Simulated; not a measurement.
Charge is removed step by step from the 5f down level of the nobelium ion No3+, starting from [Rn] 5f(up 7, down 6). All-electron calculation, scalar-relativistic Kohn-Sham, PBE, spin-polarised, spherical densities, point nucleus. Program: a radial shooting solver on a logarithmic mesh with Libxc functionals.

| removed (e) | E - E(0) (eV) | eigenvalue (eV) | E minus straight line (eV) |
|---|---|---|---|
| 0 | 0.000 | -36.367 | 0.000 |
| 0.125 | 4.680 | -38.408 | -0.917 |
| 0.25 | 9.616 | -40.471 | -1.577 |
| 0.375 | 14.811 | -42.557 | -1.978 |
| 0.5 | 20.269 | -44.663 | -2.116 |
| 0.625 | 25.991 | -46.790 | -1.991 |
| 0.75 | 31.980 | -48.938 | -1.598 |
| 0.875 | 38.239 | -51.106 | -0.935 |
| 1 | 44.770 | -53.293 | 0.000 |

Removing the whole electron costs 44.770 eV by Delta-SCF, against 36.367 eV from minus the eigenvalue at the starting occupation. Slater's transition state (half an electron removed) gives 44.663 eV. Integrating minus the eigenvalue over the occupation (Janak's theorem) gives 44.719 eV. In this scalar-relativistic scheme the density is built from large components alone, so the theorem holds only approximately. The mean slope of the eigenvalue, de/dn, is 16.9 eV per electron. Ionisation energy of No3+ in the NIST Atomic Spectra Database: 41.5 eV (semi-empirical).

Beside tabulated values, note that scalar-relativistic runs lack spin-orbit coupling.

Run times: 9 timed runs behind this took 0.38 to 0.45 s of wall time each (median 0.42 s), on one thread (processor not recorded).
